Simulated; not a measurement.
Species: Gd. Configuration: [Xe] 4f7 5d1 6s2. Calculated with a radial shooting solver on a logarithmic mesh with Libxc functionals: scalar-relativistic Kohn-Sham, exchange-only B88, spin-polarised, spherical densities, point nucleus; open shells are filled with parallel spins first (spin-orbit coupling, left out, can overturn this in heavy ions).

Local quantities along the radius. ELF = 1/(1 + alpha^2) is the electron localisation function; alpha = (tau - tau_W)/tau_unif compares the Pauli kinetic energy density with that of the uniform gas (summed over spins); r v_xc is r times the local exchange-correlation potential of spin up (hartree bohr); 4 pi r^2 rho is in e/bohr; -r V(r) is the screened charge that the Kohn-Sham potential of spin up presents (atomic units). tau is taken from the large components.

r (bohr)    ELF    alpha   r v_xc  4 pi r^2 rho  -r V(r)
0.002325  0.999  0.02857  -0.1816         15.48    63.19
0.003176  0.999  0.03336  -0.2198         24.09    62.88
0.004339  0.998  0.04168  -0.2669         36.00    62.45
0.005927  0.997  0.05683  -0.3219         50.97    61.87
0.008097  0.993  0.08664  -0.3821         67.10    61.10
0.01106   0.977   0.1519  -0.4416         80.29    60.09
0.01499   0.915   0.3049  -0.4906         85.46    58.82
0.02048   0.677   0.6905  -0.5249         81.36    57.15
0.02798   0.367    1.314  -0.5499         75.50    55.04
0.03823   0.379    1.279  -0.6181         82.43    52.44
0.05222   0.648   0.7377  -0.7707         103.6    49.30
0.07135   0.738   0.5963  -0.8806         113.0    45.54
0.09747   0.489    1.021  -0.8952         95.01    41.17
0.1332    0.363    1.325  -0.9359         86.04    36.27
0.1819    0.679   0.6873   -1.155         99.96    31.09
0.2465    0.685   0.6788   -1.178         80.23    25.89
0.3368    0.235    1.807   -1.029         44.04    20.59
0.4601    0.584   0.8448   -1.283         47.77    15.64
0.6286    0.707   0.6440   -1.376         42.99    11.09
0.8588    0.393    1.242   -1.207         21.43    7.518
1.173     0.428    1.155   -1.119         12.23    4.972
1.603     0.621   0.7809   -1.036         7.403    3.188
2.19      0.319    1.460  -0.8320         2.922    1.993
2.992     0.175    2.173  -0.7013         1.196    1.284
4.054     0.552   0.9000  -0.6499        0.7003   0.8828
5.539     0.735   0.6009  -0.5091        0.2873   0.5679
7.567     0.448    1.111  -0.3510       0.05959   0.3592
10.34     0.042    4.768  -0.2315      0.005377   0.2320
14.12     0.000    50.60  -0.1458     0.0001720   0.1458

On this mesh the ELF has minima near r = 0.033, 0.11, 0.34, 1.00, 3.0 bohr, which separate the shells, and maxima near 0.071 (0.74), 0.21 (0.74), 0.54 (0.73), 1.6 (0.62), 5.5 (0.73).

The run behind this took 0.32 s (wall time) on one thread (processor not recorded).
